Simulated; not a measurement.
Harmonic frequencies (cm⁻¹) at PBE0-D4/def2-TZVP from the program: 73, 84, 85, 92, 97, 125, 142, 309, 379, 410, 411, 488, 501, 522, 531, 838, 868, 927, 931, 931, 933, 2226, 2229, 2245, 2246, 2256, 2256.

Problem. Which molecule is it?
A. `[CH3][Ge]([OH])([OH])[OH]`
B. `[CH3][Ge]([CH3])([Cl])[Cl]`
C. `[SiH3][Ge]([SiH3])([Cl])[Cl]`
D. `F[C](F)(F)[Ge]([F])([F])[C](F)(F)F`

Solution. C.

Wall-clock times of runs on species here: PBE0-D4/def2-TZVP vibrational analysis (4 runs), 86 s to 4.2 min each. They ran on 4 threads of various AMD EPYC and Arm Neoverse processors, plus one NVIDIA H100 GPU for one of the runs. Shared hosts and GPUs; development build.
